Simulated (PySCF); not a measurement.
PySCF was given this input:
```python
from pyscf import gto, scf, dft

mol = gto.Mole()
mol.atom = '''
    C     0.02235176    0.64734323   -0.01980650
    C     1.14806260   -0.07296494   -0.02704209
    F    -1.15423518   -0.30467257    0.03842180
    H     1.38700850   -2.26934534    0.03215055
    H     2.09809485    0.46693855   -0.06725891
'''
mol.basis = 'def2-sv(p)'
mol.charge = -1
mol.verbose = 4
mol.build()

mf = dft.RKS(mol)
mf.xc = 'b3lyp'
mf.kernel()
```

Problem. What does this run give for the HOMO energy, Mulliken (on the basis functions themselves) charges in atom order, HOMO-LUMO gap, number of basis functions, total energy?

Solution. 
- HOMO energy = -0.26 eV
- Mulliken (on the basis functions themselves) charges in atom order = C1 -0.11, C2 -0.21, F3 -0.37, H4 -0.34, H5 0.03
- HOMO-LUMO gap = 3.52 eV
- number of basis functions = 46
- total energy = -176.9091 Eh
